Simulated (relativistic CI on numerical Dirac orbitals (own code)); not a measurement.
Calculated levels, Fl⁶³⁺

Computed by Dirac-Coulomb-Breit CI, orbitals from a KLI potential per configuration, model QED (radiative potential, 1s self-energy scaled to tabulated hydrogen-like ionisation energies up to Z = 110 and extrapolated), unscaled Slater integrals (own radial code, finite nucleus).

Configurations in the expansion (outside the closed core [Ar] 3d10 4p6 4d10): 4s²4f⁵, 4s²4f⁴5s, 4s²4f³5s², 4s²4f⁴5p, 4s4f⁶, 4s²4f³5s5p, 4s²4f³5p², 4s²4f⁴6s. Levels of other configurations are missing.

The lowest level is 4s²4f⁵ ⁴G°5/2, with 33 % of that term; Hund's rules for 4s²4f⁵ give ⁶H° with J = 5/2, of which the calculation keeps J, while another term leads.

| No. | Configuration | Term | J | E (cm⁻¹) | % | Landé g |
| --- | --- | --- | --- | --- | --- | --- |
| 1 | 4s²4f⁵ | ⁴G° | 5/2 | 0 | 33 | 0.786 |
| 2 | 4s²4f⁵ | ⁴G° | 7/2 | 335968 | 40 | 0.989 |
| 3 | 4s²4f⁵ | ⁶H° | 5/2 | 351668 | 29 | 0.908 |
| 4 | 4s²4f⁵ | ⁴F° | 3/2 | 360770 | 39 | 0.824 |
| 5 | 4s²4f⁵ | ²L° | 15/2 | 383893 | 31 | 0.982 |
| 6 | 4s²4f⁵ | ⁴D° | 1/2 | 384489 | 37 | 0.030 |
| 7 | 4s²4f⁵ | ²H° | 9/2 | 402474 | 26 | 0.997 |
| 8 | 4s²4f⁵ | ²I° | 11/2 | 415809 | 22 | 0.988 |
| 9 | 4s²4f⁵ | ²K° | 13/2 | 423054 | 25 | 0.978 |
| 10 | 4s²4f⁵ | ²G° | 7/2 | 450588 | 23 | 1.028 |
| 11 | 4s²4f⁵ | ²H° | 9/2 | 479258 | 20 | 1.032 |
| 12 | 4s²4f⁵ | ²D° | 5/2 | 498786 | 21 | 1.183 |
| 13 | 4s²4f⁵ | ²H° | 11/2 | 514601 | 25 | 1.055 |
| 14 | 4s²4f⁵ | ⁴P° | 3/2 | 523338 | 25 | 1.424 |
| 15 | 4s²4f⁵ | ⁴D° | 7/2 | 646921 | 26 | 1.192 |
| 16 | 4s²4f⁵ | ⁶H° | 9/2 | 706034 | 43 | 1.055 |
| 17 | 4s²4f⁵ | ⁶F° | 5/2 | 722998 | 35 | 0.924 |
| 18 | 4s²4f⁵ | ⁴M° | 15/2 | 727818 | 36 | 1.041 |
| 19 | 4s²4f⁵ | ⁶F° | 7/2 | 731507 | 23 | 1.082 |
| 20 | 4s²4f⁵ | ⁴F° | 3/2 | 737754 | 44 | 0.786 |
| 21 | 4s²4f⁵ | ⁶H° | 11/2 | 738680 | 38 | 1.046 |
| 22 | 4s²4f⁵ | ⁶F° | 1/2 | 740154 | 47 | 0.154 |
| 23 | 4s²4f⁵ | ⁴M° | 17/2 | 745019 | 51 | 1.014 |
| 24 | 4s²4f⁵ | ⁴L° | 13/2 | 746606 | 29 | 1.040 |
| 25 | 4s²4f⁵ | ⁴F° | 5/2 | 763988 | 20 | 1.172 |
| 26 | 4s²4f⁵ | ⁴G° | 7/2 | 775739 | 37 | 0.968 |
| 27 | 4s²4f⁵ | ⁴I° | 9/2 | 779328 | 25 | 1.066 |
| 28 | 4s²4f⁵ | ²N° | 21/2 | 780228 | 46 | 1.019 |
| 29 | 4s²4f⁵ | ²N° | 19/2 | 783554 | 39 | 1.018 |
| 30 | 4s²4f⁵ | ⁴L° | 15/2 | 784367 | 46 | 1.000 |

Energies count from the lowest computed level; ° marks odd parity.

The mean weight of the leading LS term, summed over parents, in these 30 levels is 33 %, and that of the leading jj configuration (from the same eigenvectors) 97 %, so jj coupling describes them better and the LS labels are nominal.

At this charge energies of transitions that change n are usually good to better than 1 %, and those within a shell (Δn = 0) to a few per cent.

LS names give the leading component of a level, which can be under half, so a name can repeat, a term be missing and a line seem to break the LS rules.

The calculation behind this took 0.97 s of wall time on one thread (processor not recorded).
